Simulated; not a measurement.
The numbers below are computed, except where a source is named.
All-electron atom: Cl X in [He] 2s2 2p4.

Code: a radial shooting solver on a logarithmic mesh with Libxc functionals. Model: Dirac Kohn-Sham, PBE, spin-unpolarised, spherical densities, finite nucleus; open shells fill j = l - 1/2 first; Fermi nuclear charge, rms radius 3.3654 fm.

Energy parts (hartree):
| part | energy |
|---|---|
| total | -418.67903 |
| kinetic | 421.36900 |
| electron-nucleus | -920.78411 |
| Hartree | 101.74017 |
| exchange-correlation | -21.00409 |

Orbitals (lengths in bohr, moments of r in powers of bohr; r(max) is where P^2 peaks):
| orbital | occ. | eigenvalue (hartree) | <1/r> | r(max) |
|---|---|---|---|---|
| 1s1/2 | 2 | -111.5771 | 16.70 | 0.05943 |
| 2s1/2 | 2 | -17.96191 | 3.517 | 0.3501 |
| 2p1/2 | 2 | -16.01128 | 3.446 | 0.2859 |
| 2p3/2 | 2 | -15.93771 | 3.421 | 0.2876 |
| 3s1/2 | 0 | -6.41166 | 1.333 | 1.011 |
| 3p1/2 | 0 | -5.85330 | 1.285 | 1.001 |
| 3p3/2 | 0 | -5.83784 | 1.280 | 1.004 |

The highest occupied level is 2p3/2 at -433.69 eV. Summed over all electrons, <r^2> = 1.122 bohr^2, which gives a Langevin (diamagnetic) susceptibility term of -0.889 x 10^-6 cm^3/mol. The density falls to 0.001 e/bohr^3 at r = 1.29 bohr. For comparison, the ionisation energy in NIST's Atomic Spectra Database is 456.7 eV (semi-empirical). In exact Kohn-Sham theory the highest level is minus the ionisation energy, but local and semilocal functionals leave it too shallow, through self-interaction and a potential that decays too fast; potentials with the right tail come closer.

Beside tabulated values, note that spin-unpolarised runs miss the spin-polarisation part of the exchange energy of open shells.

Cost: the run behind this took 0.04 s on one thread (processor not recorded).
